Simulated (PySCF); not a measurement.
InCl2(SMe), CH3Cl2InS.
Geometry (PBE0-D3(BJ)/def2-SVP, Å), atoms numbered from 1 in this order:
```xyz
8
CH3Cl2InS angstrom
In     0.5001    1.4817   -0.7581
Cl     2.4448    0.2357   -1.1175
Cl     0.5017    3.6734   -1.5348
S     -1.3393    0.4282    0.2966
C     -0.6171   -1.2000    0.7108
H      0.0286   -1.5862   -0.0883
H     -1.4681   -1.8827    0.8414
H     -0.0508   -1.1502    1.6499
```

The calculation used PBE0-D3(BJ)/def2-SVP geometry optimisation, gas phase, def2 core potentials past Kr (PySCF).

Question: Which atoms are bound to In1, and at what distances?

Answer: 3 atoms: Cl3 2.325 Å, Cl2 2.337 Å, S4 2.368 Å. The nearest atom not counted as bound is H6, at 3.18 Å.

Question: List the angles at In1.

Answer: 
| angle | degrees | distance of the outer atoms (Å) |
| --- | --- | --- |
| Cl3–In1–S4 | 124.7 | 4.16 |
| Cl2–In1–S4 | 118.5 | 4.04 |
| Cl2–In1–Cl3 | 116.8 | 3.97 |

Question: What is the shape at In1?

Answer: Planar: angles 124.7°, 118.5° and 116.8°, sum 360.0°, 0.02 Å off the plane of its three neighbours. The In–Cl distances aren't all alike: 2.325 to 2.337 Å.

Question: What are the other bond lengths?

Answer: S4–C5 1.829 Å; C5–H6, C5–H7, C5–H8 1.098 Å.

Question: Give some angles away from the centre.

Answer: In1–S4–C5 101.0°.

Question: What are the rotational constants (commonest isotopes, rigid rotor)?

Answer: A = 1853, B = 1129, C = 704.9 MHz: an asymmetric top.

Charge 0, singlet. No frequency check.

One conformer stands for the species.

Timing: the PBE0-D3(BJ)/def2-SVP geometry optimisation behind this (8 atoms in its input) needed 48 s on one thread (processor not recorded).
